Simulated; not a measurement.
Values are calculated unless marked as measured or tabulated.
Task: The californium ion Cf6+, 92 electrons, occupied as [Rn] 5f6. Level of theory: non-relativistic Kohn-Sham, TPSS, spin-polarised, spherical densities, point nucleus; open shells are filled with parallel spins first (spin-orbit coupling, left out, can overturn this in heavy ions); meta-GGA in the generalised Kohn-Sham scheme; relativity is left out, which matters for an element this heavy (a radial shooting solver on a logarithmic mesh with Libxc functionals). Some entries of the table are withheld. Estimate them.

| orbital | occ. | eigenvalue (eV) | <r^2> (bohr^2) | <1/r> (bohr^-1) |
|---|---|---|---|---|
| 1s down | 1 | -114691.1 | 0.0003176 | 97.46 |
| 1s up | 1 | -114691.1 | 0.0003176 | 97.46 |
| 2s up | 1 | -20218.69 | 0.004854 | 23.17 |
| 2s down | 1 | -20218.63 | 0.004854 | 23.17 |
| 2p up | 3 | -19602.03 | 0.003559 | 23.22 |
| 2p down | 3 | -19602.00 | 0.003559 | 23.22 |
| 3s up | 1 | -5268.123 | 0.02896 | 9.179 |
| 3s down | 1 | -5266.823 | 0.02895 | 9.180 |
| 3p up | 3 | -4963.134 | 0.02634 | 9.144 |
| 3p down | 3 | -4961.948 | 0.02634 | 9.145 |
| 3d up | 5 | -4395.259 | 0.01981 | 9.101 |
| 3d down | 5 | -4394.388 | 0.01981 | 9.102 |
| 4s up | 1 | -1438.272 | 0.1271 | 4.214 |
| 4s down | 1 | -1437.966 | 0.1270 | 4.213 |
| 4p up | 3 | -1294.144 | 0.1267 | 4.139 |
| 4p down | 3 | -1293.763 | 0.1267 | 4.139 |
| 4d up | 5 | -1025.330 | 0.1238 | 3.998 |
| 4d down | 5 | -1024.754 | 0.1237 | 3.997 |
| 4f up | 7 | -651.1985 | 0.1120 | 3.785 |
| 4f down | 7 | -650.1347 | 0.1119 | 3.785 |
| 5s up | 1 | -383.2176 | 0.5153 | 1.999 |
| 5s down | 1 | -379.0925 | 0.5130 | 2.006 |
| 5p up | 3 | -324.8556 | 0.5538 | 1.914 |
| 5p down | 3 | -320.4835 | 0.5514 | 1.921 |
| 5d up | 5 | (1) | 0.6591 | (2) |
| 5d down | 5 | (3) | 0.6578 | (4) |
| 6s up | 1 | -111.9663 | 2.225 | 0.9165 |
| 6s down | 1 | -109.4689 | 2.282 | 0.8999 |
| 5f up | 6 | -97.2035 | 1.058 | 1.353 |
| 6p up | 3 | -93.0887 | 2.600 | 0.8432 |
| 5f down | 0 | -92.3656 | 1.087 | 1.344 |
| 6p down | 3 | -91.0679 | 2.672 | 0.8270 |

Result: 
(1) 5d up eigenvalue (eV): -221.2771
(2) 5d up <1/r> (bohr^-1): 1.730
(3) 5d down eigenvalue (eV): -216.4832
(4) 5d down <1/r> (bohr^-1): 1.735

Cost: the run behind this took 0.22 s (wall time) on one thread (processor not recorded).
